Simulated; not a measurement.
Input:

```yaml
crystal:
  periodic: [false, false, false]
  atoms:
    - { symbol: Ga, position_ang: [0.0, 0.0, 0.0] }
    - { symbol: H, position_ang: [0.0, 0.0, 1.82] }
    - { symbol: "N", position_ang: [1.6714, 0.0, -0.965] }
    - { symbol: H, position_ang: [2.138, -0.9179, -1.2168] }
    - { symbol: H, position_ang: [2.1227, 0.9179, -1.2432] }
    - { symbol: H, position_ang: [-1.3596, 0.0, -0.785] }
    - { symbol: H, position_ang: [0.0, 0.0, 2.78] }
magnetization:
  spin_polarized: true
  initial_magnetization: 1
basis:
  gaussian: { orbitals: def2-TZVP }
hamiltonian:
  xc: b3lyp
  dispersion: d4
relax:
  f_tol: 0.15
  max_steps: 25
  restrain:
    - { distance: [1, 6], at: 1.86, k: 30.0 }
    - { distance: [0, 1], at: 1.57, k: 30.0 }
```

Launched with:

```bash
$ dft run input.yaml --threads 4 --pin off --max-ram 5120MiB --backend cpu --events-out ev --progress --plain --runs-dir out
```

Hardware: 4 threads of Arm Neoverse V1, with other jobs on the host.

Problem. Roughly how long does this run take, and how much memory?

Solution. 18 s, with a peak of 0.23 GiB, for 12 ionic steps.
